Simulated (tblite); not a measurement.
Parent: `[CH3:1][SiH2:2][Si@H:3]([O:4][SiH3:5])[N:6]([SiH3:7])[SiH3:8]` with C1–Si2–Si3–O4 153°, Si2–Si3–O4–Si5 -145°, Si2–Si3–N6–Si7 -144°, CH15NOSi5.

The geometries are computed with GFN2-xTB (gas phase). One conformer each, not checked by frequencies here.

| coordinate of the parent | value |
| --- | --- |
| C1–Si2 | 1.903 Å |
| Si2–Si3 | 2.294 Å |
| Si3–O4 | 1.629 Å |
| O4–Si5 | 1.618 Å |
| Si3–N6 | 1.752 Å |
| N6–Si7 | 1.739 Å |
| N6–Si8 | 1.739 Å |
| C1–Si2–Si3 | 111.3° |
| Si2–Si3–O4 | 106.5° |
| Si2–Si3–N6 | 113.4° |
| O4–Si3–N6 | 108.6° |
| Si3–O4–Si5 | 149.8° |
| Si3–N6–Si7 | 120.0° |
| Si3–N6–Si8 | 120.1° |
| Si7–N6–Si8 | 118.1° |

**Question.** How does the shared frame change in `[CH3:1][SiH2:2][Si@@H:3]([OH:4])[N:5]([SiH3:6])[SiH3:7]` with C1–Si2–Si3–O4 64°, Si2–Si3–O4–H 169°, Si2–Si3–N5–Si6 88°, CH13NOSi4? Atoms pair as C1 = C1, Si2 = Si2, Si3 = Si3, O4 = O4, N6 = N5, Si7 = Si6, Si8 = Si7 (parent first).

**Answer.** 
| parent | relative | value in the relative | change |
| --- | --- | --- | --- |
| C1–Si2 | C1–Si2 | 1.903 Å | 0.000 |
| Si2–Si3 | Si2–Si3 | 2.297 Å | +0.003 |
| Si3–O4 | Si3–O4 | 1.629 Å | 0.000 |
| Si3–N6 | Si3–N5 | 1.758 Å | +0.006 |
| N6–Si7 | N5–Si6 | 1.739 Å | 0.000 |
| N6–Si8 | N5–Si7 | 1.739 Å | 0.000 |
| C1–Si2–Si3 | C1–Si2–Si3 | 110.3° | -1.0 |
| Si2–Si3–O4 | Si2–Si3–O4 | 103.1° | -3.4 |
| Si2–Si3–N6 | Si2–Si3–N5 | 113.4° | 0.0 |
| O4–Si3–N6 | O4–Si3–N5 | 109.9° | +1.3 |
| Si3–N6–Si7 | Si3–N5–Si6 | 118.7° | -1.3 |
| Si3–N6–Si8 | Si3–N5–Si7 | 119.8° | -0.3 |
| Si7–N6–Si8 | Si6–N5–Si7 | 119.0° | +0.9 |

Of the parent's bonds, Si3–N6 changes most (+0.006 Å). Point group C1 → C1.

**Question.** How does the shared frame change in `[CH3:1][SiH2:2][Si@H:3]([O:4][SiH3:5])[N:6]([CH3:7])[SiH3:8]` with C1–Si2–Si3–O4 161°, Si2–Si3–O4–Si5 -68°, Si2–Si3–N6–C7 -144°, C2H15NOSi4? Atoms pair as C1 = C1, Si2 = Si2, Si3 = Si3, O4 = O4, Si5 = Si5, N6 = N6, Si8 = Si8 (parent first).

**Answer.** 
```tsv
parent	relative	value in the relative	change
C1–Si2	C1–Si2	1.902 Å	-0.001
Si2–Si3	Si2–Si3	2.296 Å	+0.002
Si3–O4	Si3–O4	1.631 Å	+0.002
O4–Si5	O4–Si5	1.616 Å	-0.002
Si3–N6	Si3–N6	1.745 Å	-0.007
N6–Si8	N6–Si8	1.730 Å	-0.009
C1–Si2–Si3	C1–Si2–Si3	111.6°	+0.3
Si2–Si3–O4	Si2–Si3–O4	108.4°	+1.9
Si2–Si3–N6	Si2–Si3–N6	111.7°	-1.7
O4–Si3–N6	O4–Si3–N6	110.5°	+1.9
Si3–O4–Si5	Si3–O4–Si5	153.5°	+3.7
Si3–N6–Si8	Si3–N6–Si8	123.3°	+3.2
```

Of the parent's bonds, N6–Si8 changes most (-0.009 Å). Bonds of the relative outside the shared frame: N6–C7 1.449 Å. Point group C1 → C1.

Run times: 3 timed runs behind this (GFN2-xTB geometry optimisation; inputs of 20 to 23 atoms) took 1 to 3 s of wall time each, on one thread of Arm Neoverse V1. The hosts were shared, so the times are rough.
